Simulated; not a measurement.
Input (RI-MP2/def2-TZVPPD):
A basis named .json is the Basis Set Exchange file of that set.
The system is quintet V⁺, and MP2 is built on the lowest UHF solution that the search finds. That need not be the ion's 3d⁴ ⁵D ground term, since Hartree–Fock favours the low-lying 3d³4s¹ quintet.

Input:
```yaml
crystal:
  periodic: [false, false, false]
  atoms:
    - {symbol: V, position_ang: [0.00000000, 0.00000000, 0.00000000]}
basis:
  gaussian:
    orbitals: def2-TZVPPD.json
    fitting: {mean_field: def2-universal-jkfit, correlation: def2-TZVPPD-RIFIT.json}
total_charge: 1
magnetization: {spin_polarized: true, initial_magnetization: 4}
correlation: {method: mp2, electrons: outside_noble_gas}
scf: {lower_state_search: full}
```

Output:

```
Functional definition: HF
integrals: 0.01 GiB planned
264 factors; integrals over basis functions are off by at most 2.7e-1 eV
225 factors; integrals over basis functions are off by at most 1.5e2 eV
mean field: 0.09 GiB planned
mean field evaluation 1: about -25649.6705 eV, gradient 2.4e1 eV
mean field evaluation 2: about -25650.7214 eV, gradient 7.7e0 eV
mean field evaluation 4: about -25650.8906 eV, gradient 2.6e-1 eV
mean field evaluation 8: about -25650.8913 eV, gradient 1.2e-6 eV
mean field evaluation 16: about -25649.6705 eV, gradient 2.4e1 eV
mean field evaluation 32: about -25651.2245 eV, gradient 2.2e0 eV
mean field evaluation 64: about -25651.0119 eV, gradient 1.0e0 eV
mean field evaluation 96: about -25650.9244 eV, gradient 2.8e0 eV
mean field evaluation 128: about -25650.2920 eV, gradient 1.7e0 eV
mean field evaluation 160: about -25651.2347 eV, gradient 1.9e-4 eV
mean field evaluation 192: about -25644.2345 eV, gradient 5.0e-1 eV
mean field -25651.23466702 eV, -942.6654869817 hartree, gradient 1.3e-6 eV, S^2 6.002286; 20 other end points of the search recorded, 0 dependent functions left out
9 core orbitals not correlated
reference -25651.23466702 eV, -942.6654869817 hartree; 4, 0 occupied and 54, 58 virtual orbitals, 225 factors
second order -0.72842462 eV of doubles, -0.00000000 eV of singles
Total energy: -25651.96309164 eV, -942.6922560929 hartree
```
